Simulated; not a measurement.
The gradient vanishes at this geometry of [H8NSi3]+.

```xyz
12

Si     0.0003    -1.7906     0.0000
N      0.0000    -0.1338     0.0000
Si     1.7125     0.7459     0.0000
Si    -1.7128     0.7453     0.0000
H     -1.2476    -2.5691     0.0000
H      1.2485    -2.5687     0.0000
H      3.0729     1.4091     0.0000
H      0.9374     2.0187     0.0000
H      2.3016    -0.6412     0.0000
H     -3.0734     1.4080     0.0000
H     -0.9381     2.0184     0.0000
H     -2.3013    -0.6420     0.0000
```
Charge +1, spin multiplicity 1.

A frequency calculation with PBE0/def2-TZVP, restricted as run follows. What does it show?

Saddle of order 4, 1364i, 1210i, 107i, 96i cm⁻¹. Harmonic wavenumbers (cm⁻¹): 1364i, 1210i, 107i, 96i, 160, 186 (the lowest ones). The lowest imaginary mode moves mainly H7, H10, H9, H12, H11. Stepping along it and relaxing lowers the energy by 140.2 kcal/mol: the bonds are kept (that point against this one: N–Si 1.64/1.81 against 1.66/1.93 Å; sorted bond angles differing by up to 59°), and the point group is then C2v (minimum). Another start of this set ends 0.23 kcal/mol lower than the final point (bonds 9 H–Si, 3 N–Si, 1 Si–Si; C1). The drop is so large because the saddle is completely flat: the silicon atoms of both SiH3 groups are square-planar there, far from their preferred tetrahedral shape.
